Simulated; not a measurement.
Fm35+, 65 electrons, occupied as [Kr] 4d10 4f14 5s2 5p3.

Calculated with a radial shooting solver on a logarithmic mesh with Libxc functionals: scalar-relativistic Kohn-Sham, BLYP, spin-polarised, spherical densities, finite nucleus; open shells are filled with parallel spins first (spin-orbit coupling, left out, can overturn this in heavy ions); Fermi nuclear charge, rms radius 5.89 fm (estimated from 0.836 A^(1/3) + 0.57 fm).

Energy parts (hartree):
| part | energy |
|---|---|
| total | -34117.8834 |
| kinetic | 41806.6228 |
| electron-nucleus | -85105.4321 |
| Hartree | 9687.1813 |
| exchange-correlation | -506.2555 |

Orbitals (lengths in bohr, moments of r in powers of bohr; <r^-3> diverges for s and p1/2; r(90%) holds 90 % of the orbital's charge):
| orbital | occ. | eigenvalue (hartree) | <r^2> | <1/r> | <r^-3> | r(90%) |
|---|---|---|---|---|---|---|
| 1s up | 1 | -5281.292 | 0.0002050 | 143.7 | - | 0.0224 |
| 1s down | 1 | -5281.245 | 0.0002050 | 143.7 | - | 0.0224 |
| 2s up | 1 | -1054.084 | 0.003025 | 33.96 | - | 0.0790 |
| 2s down | 1 | -1054.058 | 0.003025 | 33.96 | - | 0.0790 |
| 2p up | 3 | -855.5928 | 0.002842 | 26.92 | 68380 | 0.0789 |
| 2p down | 3 | -855.5553 | 0.002842 | 26.92 | 68380 | 0.0789 |
| 3s up | 1 | -302.9869 | 0.01937 | 12.42 | - | 0.191 |
| 3s down | 1 | -302.9565 | 0.01937 | 12.42 | - | 0.191 |
| 3p up | 3 | -248.8505 | 0.02152 | 10.48 | 17210 | 0.204 |
| 3p down | 3 | -248.8180 | 0.02152 | 10.48 | 17210 | 0.204 |
| 3d up | 5 | -207.9174 | 0.01804 | 9.615 | 1760 | 0.192 |
| 3d down | 5 | -207.8858 | 0.01804 | 9.615 | 1760 | 0.192 |
| 4s up | 1 | -109.2371 | 0.08664 | 5.490 | - | 0.396 |
| 4s down | 1 | -109.1846 | 0.08660 | 5.490 | - | 0.395 |
| 4p up | 3 | -91.40319 | 0.1028 | 4.729 | 4842 | 0.433 |
| 4p down | 3 | -91.34652 | 0.1027 | 4.730 | 4844 | 0.433 |
| 4d up | 5 | -75.67438 | 0.1095 | 4.286 | 463.8 | 0.454 |
| 4d down | 5 | -75.61079 | 0.1093 | 4.289 | 464.5 | 0.454 |
| 4f up | 7 | -59.94820 | 0.1002 | 3.970 | 109.2 | 0.449 |
| 4f down | 7 | -59.88446 | 0.09980 | 3.974 | 109.4 | 0.448 |
| 5s up | 1 | -52.31000 | 0.3107 | 2.743 | - | 0.735 |
| 5s down | 1 | -52.02073 | 0.3100 | 2.752 | - | 0.735 |
| 5p up | 3 | -45.71196 | 0.3707 | 2.430 | 1612 | 0.804 |
| 5p down | 0 | -45.40228 | 0.3712 | 2.431 | 1615 | 0.806 |

The highest occupied level is 5p up at -1243.9 eV. The electron density at the nucleus is 1.369e+07 e/bohr^3 (large components only). The density falls to 0.001 e/bohr^3 at r = 1.28 bohr. For comparison, the ionisation energy in NIST's Atomic Spectra Database is 1230 eV (theoretical). In exact Kohn-Sham theory the highest level is minus the ionisation energy, but local and semilocal functionals leave it too shallow, through self-interaction and a potential that decays too fast; potentials with the right tail come closer. Summed over all electrons, <r^2> = 5.388 bohr^2, which gives a Langevin (diamagnetic) susceptibility term of -4.27 x 10^-6 cm^3/mol. Spin moment in Bohr magnetons: 3.

Run time: the calculation behind this took 0.33 s (wall time) on one thread (processor not recorded).
